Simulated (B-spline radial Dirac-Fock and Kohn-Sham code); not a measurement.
Photoemission from Cm at 6000 eV, detector at θ = 60°, φ = 180°

System: the Cm atom, configuration 1s2 2s2 2p6 3s2 3p6 3d10 4s2 4p6 4d10 4f14 5s2 5p6 5d10 5f7 6s2 6p6 6d1 7s2. Model: Dirac-Hartree-Slater photoionisation with a Latter tail; cross sections with all multipoles, angular parameters from the dipole term and its interference with E2. Program: a radial atomic solver. Thresholds are tabulated edges, those marked * orbital energies of the model. For linearly polarised light dσ/dΩ = σ/(4π) [1 + β P₂(cos θ) + (δ + γ cos²θ) sin θ cos φ], with θ from the polarisation vector and φ the angle between the beam and the projection of the electron momentum on the plane normal to the polarisation. The dipole factor is 1 + βP₂ and the non-dipole term is the rest of the bracket. Open shells are filled statistically over j.

```
subshell  threshold (eV)  σ (kb)     β      γ       δ  dipole factor  non-dipole term  dσ/dΩ (kb/sr)
   3p1/2          5937.0    16.0  0.27  -0.22   0.394          0.966           -0.294          0.855
   3p3/2          4838.0    44.5  1.19   0.25   0.047          0.852           -0.095           2.68
   3d3/2          4224.0    61.3  1.01  -0.25   0.044          0.874           +0.017           4.35
   3d5/2          4009.0    81.3  1.14  -0.13   0.044          0.857           -0.009           5.49
      4s          1684.0    4.14  1.73   0.47  -0.006          0.784           -0.096          0.227
   4p1/2          1498.0    5.43  1.67   0.06  -0.013          0.791           -0.002          0.341
   4p3/2          1207.0    12.2  1.67  -0.06   0.008          0.791           +0.005          0.773
   4d3/2           916.0    11.6  1.41   0.29   0.067          0.824           -0.122          0.648
   4d5/2           862.0    15.3  1.35   0.41   0.061          0.831           -0.141          0.841
   4f5/2           484.0    4.29  1.01   1.02   0.223          0.874           -0.414          0.157
   4f7/2           470.0    5.22  0.97   1.05   0.226          0.878           -0.424          0.189
      5s           383.0    1.20  1.75   0.28  -0.006          0.781           -0.055         0.0695
   5p1/2           313.0    1.46  1.72   0.01  -0.014          0.785           +0.010         0.0922
   5p3/2           229.0    3.06  1.72  -0.05   0.010          0.785           +0.001          0.191
   5d3/2           124.0    2.35  1.45   0.38   0.064          0.819           -0.139          0.127
   5d5/2           110.0    3.06  1.37   0.49   0.060          0.829           -0.158          0.163
   5f5/2          12.74*   0.246  1.01   1.04   0.215          0.874           -0.412        0.00905
   5f7/2          11.16*   0.292  0.97   1.07   0.219          0.879           -0.422         0.0106
      6s          60.11*   0.255  1.76   0.24  -0.007          0.780           -0.047         0.0149
   6p1/2          39.05*   0.262  1.73   0.01  -0.014          0.784           +0.011         0.0166
   6p3/2          26.36*   0.486  1.73  -0.04   0.010          0.784            0.000         0.0303
   6d3/2           4.19*  0.0152  1.46   0.40   0.064          0.818           -0.141       0.000816
   6d5/2           3.50*  0.0171  1.37   0.50   0.059          0.828           -0.160       0.000911
      7s           5.92*  0.0240  1.76   0.24  -0.007          0.780           -0.046        0.00140
```

Values without a named source are computed, but for edge energies of neutral atoms, which are taken from tables.
